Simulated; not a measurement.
Born–Oppenheimer molecular dynamics of C2H6Cl2Ga (11 atoms, charge 0, multiplicity 2). It starts at the highest image of a converged band, a first-order saddle point between two minima.

All numbers below come from UKS PBE/def2-SVP.

| Quantity | Value |
| --- | --- |
| ensemble | NVE (velocity Verlet) |
| time step | 0.5 fs |
| steps asked | 200 |
| starting velocities drawn for | 300 K |
| seed | 9317 |

Frames 2.5 fs apart, positions in Å, forces in eV/Å.

Velocities at 20 fs (Å/ps):

```
Ga 1.12 0.83 -0.16
H -1.69 -5.83 3.30
Cl 0.71 -0.10 -0.20
C -0.86 5.20 1.84
H 4.72 -7.43 0.23
H 21.38 -5.78 15.53
C -6.34 -2.63 0.22
H 4.06 -9.78 -14.10
H 12.54 -14.98 -9.40
H 4.87 -3.09 31.42
Cl -1.78 -1.06 -0.95
```

```xyz
11
Properties=species:S:1:pos:R:3:forces:R:3 time_fs=20 energy_less_start_eV=0.145 T=177
Ga 0.118 0.158 0.039 0.50 -0.29 -0.31
H 0.375 0.751 1.681 0.01 0.16 0.15
Cl 1.934 -0.865 -0.684 -0.18 0.09 0.05
C -1.634 0.025 -0.862 0.06 1.79 -0.22
H -2.092 -0.863 -0.518 -0.65 -1.79 0.71
H -2.199 0.850 -0.344 0.05 -0.21 -0.57
C -1.583 0.100 -2.383 1.03 0.65 -0.45
H -2.523 -0.093 -2.918 -0.57 -0.20 0.19
H -1.296 1.141 -2.702 0.09 -0.52 0.02
H -0.834 -0.622 -2.822 -0.31 0.43 0.27
Cl -0.235 -0.367 2.572 -0.03 -0.09 0.18
11
Properties=species:S:1:pos:R:3:forces:R:3 time_fs=22.5 energy_less_start_eV=0.118 T=199
Ga 0.121 0.160 0.039 0.56 -0.28 -0.37
H 0.371 0.741 1.694 0.02 0.17 0.14
Cl 1.935 -0.865 -0.685 -0.16 0.07 0.04
C -1.636 0.040 -0.858 -0.34 -0.90 -0.02
H -2.093 -0.920 -0.501 0.24 0.23 0.04
H -2.151 0.837 -0.319 -0.69 0.54 -0.13
C -1.597 0.094 -2.383 0.64 0.36 -0.05
H -2.528 -0.122 -2.946 -0.23 -0.09 0.41
H -1.263 1.093 -2.726 0.04 0.10 -0.09
H -0.830 -0.621 -2.740 -0.04 -0.08 -0.20
Cl -0.239 -0.370 2.570 -0.04 -0.12 0.22
11
Properties=species:S:1:pos:R:3:forces:R:3 time_fs=25 energy_less_start_eV=0.214 T=117
Ga 0.125 0.162 0.038 0.55 -0.18 -0.34
H 0.369 0.741 1.714 0.00 0.13 0.09
Cl 1.937 -0.865 -0.685 -0.15 0.04 0.03
C -1.640 0.052 -0.854 -0.71 -1.86 0.33
H -2.083 -0.969 -0.480 0.62 1.45 -0.36
H -2.141 0.851 -0.304 -0.77 0.43 -0.11
C -1.607 0.091 -2.384 0.18 -0.02 0.23
H -2.546 -0.157 -2.950 0.24 0.09 0.58
H -1.227 1.049 -2.755 -0.05 0.53 -0.16
H -0.828 -0.623 -2.668 0.12 -0.48 -0.53
Cl -0.244 -0.373 2.568 -0.04 -0.12 0.24
11
Properties=species:S:1:pos:R:3:forces:R:3 time_fs=27.5 energy_less_start_eV=0.168 T=156
Ga 0.129 0.164 0.037 0.47 0.00 -0.26
H 0.366 0.749 1.740 -0.02 0.05 0.02
Cl 1.938 -0.865 -0.685 -0.13 0.01 0.02
C -1.647 0.056 -0.849 -0.68 -0.08 0.46
H -2.039 -0.941 -0.478 0.10 0.66 -0.08
H -2.173 0.887 -0.298 -0.19 -0.46 -0.55
C -1.615 0.088 -2.383 1.05 -0.15 0.29
H -2.554 -0.187 -2.921 0.10 0.13 0.33
H -1.196 1.033 -2.792 -0.37 0.11 0.07
H -0.822 -0.651 -2.627 -0.30 -0.18 -0.53
Cl -0.248 -0.376 2.567 -0.03 -0.10 0.23
11
Properties=species:S:1:pos:R:3:forces:R:3 time_fs=30 energy_less_start_eV=0.193 T=135
Ga 0.133 0.165 0.035 0.36 0.20 -0.18
H 0.363 0.760 1.767 -0.05 -0.03 -0.05
Cl 1.939 -0.865 -0.686 -0.13 -0.01 0.01
C -1.657 0.060 -0.841 0.16 2.27 -0.36
H -1.993 -0.881 -0.477 -0.79 -1.44 0.63
H -2.219 0.899 -0.322 0.09 -0.66 -0.52
C -1.619 0.084 -2.381 1.83 -0.30 0.45
H -2.556 -0.210 -2.873 -0.32 0.09 -0.06
H -1.186 1.023 -2.824 -0.56 -0.25 0.28
H -0.833 -0.690 -2.618 -0.57 0.19 -0.43
Cl -0.253 -0.379 2.566 -0.01 -0.06 0.22
11
Properties=species:S:1:pos:R:3:forces:R:3 time_fs=32.5 energy_less_start_eV=0.102 T=213
Ga 0.138 0.167 0.034 0.21 0.38 -0.09
H 0.356 0.769 1.791 -0.06 -0.10 -0.09
Cl 1.940 -0.865 -0.686 -0.12 -0.04 -0.01
C -1.667 0.073 -0.835 0.56 0.70 -0.59
H -1.987 -0.890 -0.446 -0.51 -0.65 0.23
H -2.262 0.876 -0.374 -0.24 0.10 0.05
C -1.614 0.078 -2.377 0.92 -0.74 0.57
H -2.575 -0.226 -2.827 -0.18 0.22 -0.11
H -1.207 1.002 -2.841 -0.34 0.06 0.18
H -0.875 -0.720 -2.634 -0.24 0.10 -0.35
Cl -0.258 -0.383 2.565 0.00 -0.04 0.21
11
Properties=species:S:1:pos:R:3:forces:R:3 time_fs=35 energy_less_start_eV=0.114 T=203
Ga 0.142 0.169 0.032 0.03 0.51 -0.02
H 0.346 0.772 1.810 -0.06 -0.14 -0.11
Cl 1.940 -0.865 -0.686 -0.12 -0.07 -0.02
C -1.674 0.090 -0.832 0.50 -1.69 -0.12
H -2.010 -0.935 -0.402 0.16 1.17 -0.58
H -2.320 0.859 -0.424 -0.42 0.58 0.39
C -1.604 0.069 -2.370 -0.66 -1.01 0.55
H -2.604 -0.229 -2.786 0.26 0.37 0.02
H -1.248 0.985 -2.849 0.00 0.48 -0.03
H -0.930 -0.744 -2.671 0.31 -0.19 -0.28
Cl -0.263 -0.386 2.564 0.01 -0.02 0.22
11
Properties=species:S:1:pos:R:3:forces:R:3 time_fs=37.5 energy_less_start_eV=0.115 T=202
Ga 0.147 0.171 0.030 -0.12 0.63 0.00
H 0.333 0.767 1.822 -0.05 -0.14 -0.11
Cl 1.940 -0.865 -0.687 -0.11 -0.09 -0.04
C -1.679 0.099 -0.829 -0.07 -1.19 0.32
H -2.026 -0.919 -0.389 0.24 1.13 -0.61
H -2.396 0.869 -0.455 0.43 -0.10 0.06
C -1.598 0.055 -2.360 -1.00 -0.63 0.05
H -2.619 -0.211 -2.746 0.23 0.28 -0.04
H -1.290 0.993 -2.856 0.10 0.11 0.14
H -0.969 -0.777 -2.724 0.34 0.03 -0.01
Cl -0.267 -0.390 2.565 0.00 -0.03 0.25
11
Properties=species:S:1:pos:R:3:forces:R:3 time_fs=40 energy_less_start_eV=0.153 T=169
Ga 0.152 0.174 0.029 -0.23 0.70 -0.03
H 0.316 0.754 1.828 -0.02 -0.09 -0.08
Cl 1.940 -0.866 -0.687 -0.09 -0.12 -0.06
C -1.684 0.103 -0.825 0.10 0.66 -0.15
H -2.032 -0.844 -0.409 -0.29 -0.67 0.17
H -2.449 0.876 -0.481 1.01 -0.41 -0.11
C -1.596 0.037 -2.350 -0.53 -0.03 -0.55
H -2.622 -0.176 -2.708 -0.19 0.00 -0.23
H -1.325 1.006 -2.854 0.17 -0.46 0.37
H -0.990 -0.807 -2.776 0.08 0.48 0.38
Cl -0.272 -0.393 2.565 -0.02 -0.07 0.29
11
Properties=species:S:1:pos:R:3:forces:R:3 time_fs=42.5 energy_less_start_eV=0.209 T=121
Ga 0.157 0.178 0.027 -0.33 0.71 -0.10
H 0.299 0.736 1.829 0.03 -0.01 -0.05
Cl 1.940 -0.866 -0.688 -0.06 -0.14 -0.08
C -1.688 0.109 -0.822 0.92 0.71 -0.69
H -2.053 -0.806 -0.420 -0.53 -1.57 0.62
H -2.446 0.863 -0.511 0.58 0.22 0.14
C -1.597 0.020 -2.343 -0.70 0.35 -0.61
H -2.635 -0.142 -2.684 -0.27 -0.22 -0.30
H -1.350 0.996 -2.832 0.36 -0.32 0.22
H -1.004 -0.811 -2.807 0.07 0.39 0.49
Cl -0.277 -0.397 2.566 -0.06 -0.14 0.36
11
Properties=species:S:1:pos:R:3:forces:R:3 time_fs=45 energy_less_start_eV=0.192 T=136
Ga 0.161 0.182 0.025 -0.41 0.66 -0.17
H 0.283 0.716 1.827 0.07 0.07 -0.01
Cl 1.940 -0.867 -0.688 -0.04 -0.15 -0.09
C -1.687 0.118 -0.822 0.92 -2.08 -0.16
H -2.101 -0.846 -0.400 0.28 0.35 -0.08
H -2.411 0.865 -0.533 -0.21 0.98 0.47
C -1.602 0.004 -2.339 -1.54 0.59 -0.26
H -2.662 -0.120 -2.677 0.18 -0.29 -0.20
H -1.354 0.970 -2.799 0.52 0.30 -0.16
H -1.013 -0.794 -2.811 0.33 -0.22 0.26
Cl -0.281 -0.401 2.568 -0.09 -0.20 0.41
11
Properties=species:S:1:pos:R:3:forces:R:3 time_fs=47.5 energy_less_start_eV=0.182 T=144
Ga 0.165 0.187 0.024 -0.42 0.56 -0.24
H 0.271 0.701 1.823 0.09 0.12 0.02
Cl 1.940 -0.868 -0.689 -0.02 -0.15 -0.09
C -1.683 0.117 -0.823 -0.02 -2.33 0.46
H -2.134 -0.871 -0.383 0.65 1.28 -0.37
H -2.381 0.917 -0.529 0.22 0.30 0.27
C -1.614 -0.008 -2.336 -1.46 0.90 -0.22
H -2.678 -0.115 -2.682 0.39 -0.29 -0.17
H -1.328 0.957 -2.774 0.39 0.29 -0.25
H -1.004 -0.789 -2.797 0.30 -0.45 0.16
Cl -0.286 -0.405 2.570 -0.10 -0.23 0.43
```

Of the whole run (100 fs, mean temperature of the second half 240 K): The conserved energy stayed within 0.18 meV per atom of its start (net change 0.089 meV per atom), so the integration is sound. A run of 0.1 ps of so small a system gives no equilibrium averages.

Time of the run: 7.1 min on 4 threads of Arm Neoverse V2, with other jobs on the host, peak memory 0.22 GiB.
